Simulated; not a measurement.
The numbers below are computed, except where a source is named.
Lu+, configuration [Xe] 4f14 6s2. Level of theory: Dirac Kohn-Sham, PBE, spin-unpolarised, spherical densities, finite nucleus; Fermi nuclear charge, rms radius 5.37 fm (a radial shooting solver on a logarithmic mesh with Libxc functionals).

Normalised radial functions P(r) = r R(r) (large component), r in bohr:

r           4d5/2   4f7/2    6s1/2
0.00239    0.0001  0.0000   0.0343
0.003801   0.0004  0.0000   0.0452
0.005997   0.0016  0.0000   0.0546
0.009461   0.0057  0.0000   0.0567
0.01493    0.0194  0.0002   0.0411
0.02355    0.0613  0.0013  -0.0021
0.03716    0.1738  0.0063  -0.0638
0.05863    0.4150  0.0278  -0.0876
0.09324    0.7557  0.1065   0.0038
0.1471     0.8092  0.3199   0.1263
0.2321     0.0154  0.7165   0.0159
0.3662    -1.2087  1.1121  -0.1873
0.5778    -1.3952  1.1399   0.0380
0.9116    -0.6218  0.7949   0.3086
1.438     -0.1071  0.3981  -0.0301
2.287     -0.0049  0.1372  -0.5589
3.609     0.0000  0.0308  -0.5627
5.694     0.0000  0.0032  -0.1999
8.984     0.0000  0.0001  -0.0199

4d5/2: eigenvalue -196.38 eV, 1 radial node at r = 0.233 bohr, <r> = 0.553 bohr, 90 % of the charge inside 0.831 bohr. 4f7/2: eigenvalue -17.760 eV, 0 radial nodes, <r> = 0.729 bohr, 90 % of the charge inside 1.26 bohr. 6s1/2: eigenvalue -11.044 eV, 5 radial nodes at r = 0.0231, 0.0921, 0.239, 0.553, 1.40 bohr, <r> = 3.27 bohr, 90 % of the charge inside 4.74 bohr.

The calculation behind this needed 0.17 s of wall time on one thread of Arm Neoverse V2. The host was shared, so the time is rough.
